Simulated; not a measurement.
Born–Oppenheimer molecular dynamics of C₂H₅OSi (9 atoms, charge 1, multiplicity 1). It starts from a relaxed structure.

Method: UKS PBE0-D4/def2-SVP.

```json
{
 "ensemble": "NVT, Langevin thermostat",
 "time step": "0.5 fs",
 "steps asked": "150",
 "set temperature": "300 K",
 "friction": "0.001 /fs",
 "seed": "748193"
}
```

First frame:

```xyz
9
Properties=species:S:1:pos:R:3
C -0.210 1.611 -0.280
C 0.194 0.809 0.698
O 0.243 -0.568 0.578
Si 0.049 -1.909 -0.228
H -0.536 1.252 -1.259
H -0.219 2.689 -0.103
H 0.527 1.124 1.688
H -0.444 -1.884 -1.619
H 0.395 -3.124 0.525
```

(1) What does the run give?

(2) What happens to the structure?

(3) How do temperature and energy run in time?

Answers

(1) The run went to its last step.

```
steps done                                               : 150
time covered                                             : 75 fs
mean temperature over the second half                    : 188 K
spread of the potential energy over the second half      : 4.0 meV per atom
mean potential energy of the second half above the start : 11.4 meV per atom
```

The mean temperature of the second half is 37 % below the set value. A run of 0.075 ps of so small a system gives no equilibrium averages.

(2) The same pairs are bonded in the first frame and the last. Pairs count as bonded within 1.25 times the sum of covalent radii (0.12 Å more for H–H). The details hang on the random start.

(3) 
| time (fs) | T (K) | potential energy less start (eV) |
| --- | --- | --- |
| 0 | 267 | 0.000 |
| 2.5 | 213 | 0.074 |
| 5 | 187 | 0.106 |
| 7.5 | 124 | 0.188 |
| 10 | 160 | 0.145 |
| 12.5 | 167 | 0.136 |
| 15 | 235 | 0.052 |
| 17.5 | 210 | 0.088 |
| 20 | 217 | 0.075 |
| 22.5 | 154 | 0.144 |
| 25 | 161 | 0.133 |
| 27.5 | 133 | 0.166 |
| 30 | 172 | 0.114 |
| 32.5 | 166 | 0.128 |
| 35 | 205 | 0.082 |
| 37.5 | 176 | 0.110 |
| 40 | 187 | 0.096 |
| 42.5 | 163 | 0.131 |
| 45 | 161 | 0.132 |
| 47.5 | 164 | 0.130 |
| 50 | 203 | 0.088 |
| 52.5 | 228 | 0.062 |
| 55 | 228 | 0.063 |
| 57.5 | 183 | 0.110 |
| 60 | 134 | 0.157 |
| 62.5 | 131 | 0.153 |
| 65 | 156 | 0.121 |
| 67.5 | 201 | 0.074 |
| 70 | 246 | 0.044 |
| 72.5 | 247 | 0.054 |
| 75 | 187 | 0.129 |

Time of the run: 10 min on 2 threads of Arm Neoverse N1 (shared host), peak memory 0.21 GiB.
